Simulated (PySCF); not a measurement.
C₇H₁₃O, doublet, at a GFN2-xTB geometry. Base run: WB97X/STO-3G (PySCF).

Geometry (Å):
```xyz
21

C      3.0469     0.8213     0.8816
C      1.8681    -0.0646     0.9924
C      1.3184    -0.7784    -0.1787
C      0.5612     0.1524    -1.1562
C     -0.6581     0.7858    -0.4922
C     -1.7727    -0.2107    -0.2454
C     -2.7323     0.1944     0.8467
O     -1.8937    -1.2327    -0.8703
H      3.7667     0.6182     1.6790
H      2.7708     1.8783     0.9816
H      3.5423     0.6912    -0.0782
H      1.3599    -0.1186     1.9402
H      2.1329    -1.2407    -0.7477
H      0.6338    -1.5657     0.1402
H      0.2329    -0.4332    -2.0160
H      1.2371     0.9355    -1.5025
H     -0.3745     1.2634     0.4469
H     -1.0746     1.5582    -1.1465
H     -3.6242    -0.4258     0.8166
H     -3.0018     1.2431     0.7512
H     -2.2411     0.0566     1.8087
```
Charge 0, spin multiplicity 2.
Orbitals are unrestricted.
All else is at PySCF's defaults.
Base energy -345.35639 Eh.

The base run was repeated with changes; each row names its change, and settings that it needs were set with it.

```
change                                     ΔE vs base (µEh)  grid points  electrons on the grid
-----------------------------------------  ----------------  -----------  ---------------------
base                                                    0.0       240416               62.99996
grids.atom_grid = (150, 974)                          -12.7      1705624               63.00000
grids.atom_grid = (99, 590)                           -11.4       682304               62.99999
grids.prune = dft.gen_grid.sg1_prune                    6.2       106720               63.00019
grids.atom_grid = (75, 302)                             0.1       305808               62.99997
grids.level = 1                                        59.5        73576               63.00013
grids.level = 5                                       -13.2       649848               63.00000
grids.level = 2                                        -2.3       159504               62.99997
grids.prune = dft.gen_grid.treutler_prune               225       206320               62.99996
grids.radi_method = mura_knowles                       -2.6       229400               62.99997
grids.level = 4                                       -12.1       432720               62.99999
```

Open shells are given as the SCF converged; they aren't shown to be the lowest states, and a large step between rows can be another state.
